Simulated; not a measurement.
The numbers below are computed, except where a source is named.
Question: Ionisation of Db3+, [Rn] 5f14 6d2, to Db4+, [Rn] 5f14 6d1, under several functionals. Scalar-relativistic Kohn-Sham, spin-polarised, spherical densities, finite nucleus; open shells are filled with parallel spins first (spin-orbit coupling, left out, can overturn this in heavy ions); a radial shooting solver on a logarithmic mesh with Libxc functionals. Known Delta-SCF values: r2SCAN 33.019 eV; OLYP 33.057 eV; exchange-only B88 32.301 eV. What does RPBE give, and what is its highest occupied eigenvalue?

Answer: 33.059 eV by Delta-SCF; the 6d eigenvalue is -27.899 eV. NIST: 33 eV (theoretical).

Time and hardware: 20 timed runs behind this needed 0.3 to 0.36 s of wall time each (median 0.34 s), on one thread (processor not recorded).
